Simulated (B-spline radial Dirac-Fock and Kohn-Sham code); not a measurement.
## Form factor and incoherent scattering function of Tb⁵⁺

System: Tb⁵⁺, [Kr] 4d10 4f7 5s2 5p5.

The run's input, task.json:

```json
{"items": [{
  "Z": 65,
  "q": 5,
  "cfg": [[1, 0, 2], [2, 0, 2], [2, 1, 6], [3, 0, 2], [3, 1, 6], [3, 2, 10], [4, 0, 2], [4, 1, 6], [4, 2, 10], [4, 3, 7], [5, 0, 2], [5, 1, 5]],
  "A": 159,
  "rrms": 5.06,
  "do": ["scatter"],
  "s": [0.0, 0.09, 0.11, 0.14, 0.17, 0.2, 0.25, 0.31, 0.38, 0.46, 0.57, 0.7, 0.86, 1.05, 1.29, 1.58, 1.94, 2.38, 2.92, 3.58, 4.39, 5.39, 6.61],
  "pz": [0, 0.1, 0.13, 0.18, 0.23, 0.31, 0.41, 0.55, 0.72, 0.96, 1.3, 1.7, 2.2, 3.0, 4.0, 5.2, 7.0, 9.2, 12.0, 16.0, 22.0],
  "hv_scatter": [2000, 5000, 8047.8, 10000, 20000, 30000, 50000, 1000000]
}]}
```

Launch: `python xray_run.py task.json out`

Level of theory: configuration-average Dirac-Fock orbitals; a radial finite-basis atomic code. f₀ is the Fourier transform of the spherical electron density, S the Waller-Hartree incoherent function, and s = sin θ/λ. The electron scattering factor follows from the Mott-Bethe formula f_e = 0.023934 Å⁻¹·(Z − f₀)/s².

```
s (Å⁻¹)      f₀       S  f_e (Å)
      0  60.000   0.000        –
   0.09  58.369   1.636   19.593
   0.11  57.607   2.356   14.624
   0.14  56.249   3.576   10.687
   0.17  54.683   4.895    8.544
    0.2  52.968   6.250    7.200
   0.25  49.928   8.486    5.772
   0.31  46.242  11.033    4.672
   0.38  42.194  13.769    3.780
   0.46  38.093  16.569    3.043
   0.57  33.351  19.886    2.331
    0.7  28.784  23.258    1.769
   0.86  24.343  26.935    1.316
   1.05  20.506  30.818    0.966
   1.29  17.353  35.057    0.685
   1.58  14.851  39.096    0.481
   1.94  12.304  42.681    0.335
   2.38   9.525  45.795    0.234
   2.92   7.060  48.618    0.163
   3.58   5.467  51.163    0.111
   4.39   4.520  53.401    0.075
   5.39   3.646  55.298    0.051
   6.61   2.700  56.764    0.034
```

f₀ starts at the number of electrons, 60, and has fallen to half at s ≈ 0.67 Å⁻¹. The sum of ⟨r²⟩ over the electrons is 28.35 bohr². For an ion f_e diverges as s goes to zero, because of the net charge.

Values without a named source are computed, but for edge energies of neutral atoms, which are taken from tables.
